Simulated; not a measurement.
A nudged elastic band was laid between two geometries of CH$_{3}$ClF$_{2}$Ti (8 atoms, charge 0, multiplicity 1).

Method: RKS BLYP-D4/def2-SVP.

```
movable images  : 5
climbing image  : yes
spring          : 5.0 eV/Å²
optimiser       : quadratic models (default)
start path      : through a guess of the saddle point
force threshold : 0.03 eV/Å
iteration limit : 60
end points      : relaxed
```

Initial state:

```xyz
8
Properties=species:S:1:pos:R:3
Ti 0.088 0.522 0.811
Cl 2.041 -0.120 1.614
C -0.195 -0.540 -0.930
H 0.639 -0.319 -1.628
F 0.059 2.213 0.350
F -1.254 0.096 1.855
H -1.162 -0.228 -1.380
H -0.217 -1.624 -0.693
```

Final state:

```xyz
8
Properties=species:S:1:pos:R:3
Ti 0.077 0.497 0.830
Cl 2.238 0.394 1.266
C -0.193 -0.539 -0.929
H 0.145 -1.587 -0.786
F -0.485 2.128 0.514
F -0.907 -0.326 2.024
H 0.401 -0.051 -1.731
H -1.274 -0.517 -1.188
```

(1) What changes between the two ends?

(2) Give the energies along the band, and the barrier.

(3) What is the geometry of the highest image?

(4) What are the harmonic wavenumbers there?

The band took 12 iterations and about 3 core-minutes.

Results:

(1) No bond is made or broken.  The two ends are copies of one structure, up to a mirror image or an exchange of like atoms.

(2) The forces met the threshold. The highest image is number 3 of 0 to 6, 0.039 eV above the ends, which have the same energy within 2 meV. A vibrational analysis at the climbing image gives one clearly imaginary mode, 119i cm⁻¹: a first-order saddle point.

| image | path coordinate (Å) | energy (eV) |
| --- | --- | --- |
| 0 | 0.00 | 0.000 |
| 1 | 0.54 | 0.011 |
| 2 | 1.08 | 0.030 |
| 3 | 1.62 | 0.039 |
| 4 | 2.17 | 0.029 |
| 5 | 2.71 | 0.010 |
| 6 | 3.26 | 0.000 |

(3) 
```xyz
8
Properties=species:S:1:pos:R:3:forces:R:3
Ti 0.093 0.550 0.785 0.00 0.00 0.00
Cl 2.208 0.320 1.380 0.00 0.00 0.00
C -0.209 -0.603 -0.907 0.00 0.00 0.01
H 0.741 -1.106 -1.179 0.00 0.00 0.00
F -0.294 2.199 0.336 0.00 -0.01 0.00
F -1.009 -0.062 2.003 0.00 0.01 0.00
H -0.540 0.060 -1.733 0.00 0.00 0.00
H -0.991 -1.358 -0.686 0.00 0.00 0.00
```

(4) 119i, 150, 152, 183, 189, 195, 425, 515, 532, 544, 751, 807, 1089, 1349, 1350, 2940, 3048, 3052 cm⁻¹.

The run took 100 s on 2 threads of Intel(R) Xeon(R) Platinum 8488C (Sapphire Rapids), with other jobs on the host, peak memory 0.19 GiB.
